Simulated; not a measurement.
Reactions of `CN[SiH](C)S`.

Gas-phase electronic energies from the program, PBE0-D4/def2-TZVP geometries. CCSD(T)/CBS adds triple-zeta CCSD(T) − MP2 to the extrapolated MP2 energy (def2 sets, frozen cores). This one scheme is used for every species, atoms too. DFT in def2-TZVPP. B3LYP here is the variant with VWN-RPA as its local correlation; programs differ in this. Open shells (•) are unrestricted, without spin–orbit coupling. Spin–orbit coupling would lower the free atoms: a little for C, S, Si. Bonds to As, Br are less sure, by a few kJ/mol each and by 10 to 20 or more in all where they break to atoms, as the def2 sets lack core-valence functions. Scalar relativity is left out up to krypton. One conformer a species, not always the lowest.

| reaction | CCSD(T)/CBS(def2) (kJ/mol) |
| --- | --- |
| `CN[SiH](C)S` → `CC(S)N[SiH3]` | ? |
| `CN[SiH](C)S` → `CNCS[SiH3]` | 170 |
| `CN[SiH](C)S` + CH₃SH → `CS[SiH](C)S` + CH₃NH₂ | ? |
| `CN[SiH](C)S` + H₂S → `C[SiH](S)S` + CH₃NH₂ | -9 |
| `CN[SiH](C)S` + NH₃ → `CN[SiH](C)N` + H₂S | 5 |
| `CN[SiH](C)S` + `N[AsH]O` → `C[SiH](O)S` + `CN[AsH]N` | -23 |
| `CN[SiH](C)S` → 2 C• + 9 H• + N• + S• + Si• | 5001 |
| `CN[SiH](C)S` + H₂O → `CN[SiH](C)O` + H₂S | -42 |
| `CN[SiH](C)S` + `O[Si](O)([SiH3])Br` → `CO[Si](O)([SiH3])Br` + `C[SiH](N)S` | 12 |
| `CN[SiH](C)S` → CH₃NH₂ + `C[Si]S` | ? |

(1) Fill in the missing values. (Estimate.)

Largest T1 diagnostic: 0.014, for `C[Si]S`.

Results:

(1) The program gave: `CN[SiH](C)S` → `CC(S)N[SiH3]`: +141.4 kJ/mol; `CN[SiH](C)S` + CH₃SH → `CS[SiH](C)S` + CH₃NH₂: -12.1 kJ/mol; `CN[SiH](C)S` → CH₃NH₂ + `C[Si]S`: +226.1 kJ/mol.

Wall-clock times of runs on species here (3 to 15 atoms): PBE0-D4/def2-TZVPP single point (19 runs), 0.2 to 7 s each on 2 to 4 threads, plus one NVIDIA H100 GPU for one of the runs; PBE0-D4/def2-TZVP vibrational analysis (14 runs), 0.8 s to 4.4 min each on 2 to 4 threads. They ran on various AMD EPYC, Arm Neoverse and Intel Xeon processors (where recorded). Some hosts and some GPUs were shared, so the times are rough. The program was a development build.
